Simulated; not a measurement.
Someone proposes this structure and relaxes it. Pb2Br2, start arrangement: twisted.

```xyz
4

Pb    -0.6251    -0.6251    -1.4600
Pb    -0.6251    -0.6251     1.4600
Br     1.8753    -0.6251    -2.3644
Br    -0.6251     1.8753     2.3644
```
Charge 0, spin multiplicity 1.

The numbers are results of PBE0-D3(BJ)/def2-TZVP with def2 ECPs, restricted, not measurements.

After 14 energy evaluations the energy has fallen by 31.9 kcal/mol and the atoms rearrange to a network that is three-dimensional, 5 bonds (2 Br with 2 neighbours, 2 Pb with 3 neighbours). Against the start: Newly counted as bonds: Pb1–Br4 (4.57 → 2.85 Å), Pb2–Br3 (4.57 → 2.85 Å). The end point (C2v): minimum.

Final geometry:
```xyz
4

Pb    -1.2039     0.1145    -1.1622
Pb     0.1145    -1.2039     1.1622
Br     1.5769    -0.4875    -1.1711
Br    -0.4875     1.5769     1.1711
```

Spin–orbit coupling is left out, which matters for heavy atoms. Bonds are judged by distance (1.2 times the sum of covalent radii, 1.32 for bridging hydrogen, 1.5 where pieces are held stiffly; atoms across a flat four-ring of two O, N, S or halogen bridges, and doubly bridged s-block atoms, are not joined).
